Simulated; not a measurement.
Isoelectronic series with 19 electrons, all held in the configuration [Ar] 3d1, which need not be the ground one along the series. Method: scalar-relativistic Kohn-Sham, r2SCAN, spin-unpolarised, spherical densities, finite nucleus; meta-GGA in the generalised Kohn-Sham scheme; Fermi nuclear charge, rms radius of each element as measured or else 0.836 A^(1/3) + 0.57 fm; computed with a radial shooting solver on a logarithmic mesh with Libxc functionals. Total energies (hartree) and mean radii <r> (bohr):

ion	E (hartree)	3d	3p	3s	2p
Pu75+	-22735.3601	0.1237	0.1382	0.1360	0.05150
Cm77+	-23896.6034	0.1206	0.1345	0.1319	0.05017
Cf79+	-25099.2713	0.1176	0.1311	0.1279	0.04889
Fm81+	-26345.6374	0.1148	0.1278	0.1240	0.04766
No83+	-27638.0951	0.1121	0.1246	0.1203	0.04648
Rf85+	-28978.1037	0.1096	0.1215	0.1167	0.04534
Sg87+	-30369.1019	0.1071	0.1186	0.1132	0.04424
Hs89+	-31813.6030	0.1047	0.1157	0.1098	0.04319
Ds91+	-33312.3892	0.1025	0.1130	0.1065	0.04217
Cn93+	-34871.9377	0.1003	0.1104	0.1032	0.04118
Fl95+	-36494.1524	0.09815	0.1078	0.1001	0.04023
Lv97+	-38183.9297	0.09612	0.1054	0.09700	0.03930
Og99+	-39945.7702	0.09417	0.1030	0.09398	0.03841

Timing: 13 timed runs behind this needed 0.08 to 5.4 s of wall time each (median 0.09 s), on one thread of Arm Neoverse N1. The hosts were shared with other jobs, which can slow a run.
